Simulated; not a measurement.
Values are calculated unless marked as measured or tabulated.
Ti4+, configuration [Ne] 3s1 3p6 4p1 (not the ground configuration). Level of theory: scalar-relativistic Kohn-Sham, PBEsol, spin-polarised, spherical densities, finite nucleus; open shells are filled with parallel spins first; Fermi nuclear charge, rms radius 3.5921 fm (a radial shooting solver on a logarithmic mesh with Libxc functionals).

X-ray form factor f0, the Fourier transform of the density (f0(0) = 18):

sin(theta)/lambda (1/angstrom)  f0 (electrons)
0.05                                    17.713
0.1                                     16.945
0.15                                    15.905
0.2                                     14.781
0.25                                    13.680
0.3                                     12.634
0.4                                     10.752
0.5                                      9.225
0.6                                      8.097
0.8                                      6.699
1                                        5.748
1.25                                     4.656
1.5                                      3.668
2                                        2.306

The run behind this took 0.13 s (wall time) on one thread (processor not recorded).
